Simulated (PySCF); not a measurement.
**Trend along the halogens: MSi anions**

r²SCAN with double-zeta basis sets in PySCF, for the lowest determinant that a PBE0 search found; no spin–orbit coupling. De refers to high-spin ground-configuration atoms (the charge goes to the atom of lower measured ionisation energy or higher electron affinity, which is not always the lowest computed limit). A positive dipole points towards Si; it is taken about the centre of mass and depends on that origin.

```tsv
M	basis	charged atom	state (unpaired electrons)	Re (Å)	ωe (cm⁻¹)	De (eV)	μ (D)
F	def2-SVPD	F−	triplet (π ↑↑)	1.767	611	3.29	-1.93
Cl	def2-SVPD	Cl−	triplet (π ↑↑)	2.297	342	1.98	-2.17
I	def2-SVPD	I−	triplet (π ↑↑)	2.681	236	1.62	-4.60
At	def2-SVPD	At−	triplet (π ↑↑)	2.792	217	n/a	-5.42
```

The shortest bond is that of SiF⁻ (1.767 Å), the longest that of SiAt⁻ (2.792 Å).

Down a group the atoms grow and get heavier, so bonds lengthen and wavenumbers fall; this series shows no clear exception.

These are scalar-relativistic numbers at best; spin–orbit coupling would shift them, the dissociation energy most. For an ion De counts to the pair picked by the measured ionisation energies or electron affinities, which need not be the lowest pair at this level. The highest Kohn–Sham level is positive in some of these anions. Much of that is self-interaction error, but it also means that the finite basis helps to hold the extra electron. States were picked by a PBE0 search and need not be the measured ground states.
